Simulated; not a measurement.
Task: Fm2+, configuration [Xe] 4f14 5d10 5f12 6s1.75 6p6 7s0.25 (fractional occupations, a model configuration). All-electron calculation, Dirac Kohn-Sham, LDA (Slater exchange, Perdew-Wang correlation), spin-unpolarised, spherical densities, point nucleus; open shells fill j = l - 1/2 first. Program: a radial shooting solver on a logarithmic mesh with Libxc functionals.

Spin-orbit splittings of the eigenvalues, e(l+1/2) - e(l-1/2), with zeta = 2 splitting/(2l+1) and mean radii in bohr:

| shell | occ. | splitting (eV) | zeta (eV) | <r> j=l-1/2 | <r> j=l+1/2 |
|---|---|---|---|---|---|
| 2p | 6 | 5850 | 3900 | 0.03950 | 0.05090 |
| 3p | 6 | ? | ? | 0.1208 | 0.1412 |
| 3d | 10 | 264.3 | 105.7 | 0.1211 | 0.1270 |
| 4p | 6 | 374.2 | 249.5 | 0.2760 | 0.3150 |
| 4d | 10 | 66.30 | 26.52 | 0.3086 | 0.3197 |
| 4f | 14 | 18.42 | 5.262 | 0.3023 | 0.3076 |
| 5p | 6 | 97.49 | 65.00 | 0.5837 | 0.6659 |
| 5d | 10 | 14.36 | 5.745 | 0.7282 | 0.7564 |
| 5f | 12 | 1.986 | 0.5675 | 1.086 | 1.126 |
| 6p | 6 | 14.99 | 9.995 | 1.394 | 1.668 |

Estimate the 3p splitting.

Result: 1377 eV (zeta = 918.3 eV).

Time and hardware: the calculation behind this took 0.21 s (wall time) on one thread (processor not recorded).
